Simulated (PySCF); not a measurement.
# Basis-set dependence of the ionisation energy of Ra⁺

Ra⁺ [Rn] 7s1 (2S) → Ra²⁺ [Rn] (1S). All values are computed (PySCF 2.14, energy differences of UHF-based or UKS calculations, no spin-orbit coupling). Values in eV.

| basis | Hamiltonian | functions | UHF | r2SCAN | PBE0 |
| --- | --- | --- | --- | --- | --- |
| aug-cc-pVDZ-X2C | spin-free X2C | 70 | 9.435 | 9.905 | 10.093 |
| ANO-RCC-VTZP | spin-free X2C | 97 | 9.438 | 9.948 | 10.127 |
| aug-cc-pVTZ-X2C | spin-free X2C | 100 | 9.433 | 9.930 | 10.123 |
| aug-cc-pwCVTZ-X2C | spin-free X2C | 125 | 9.434 | n/a | n/a |

Reference for a calculation without spin-orbit coupling: 10.147 eV (measured, between term centres; NIST).
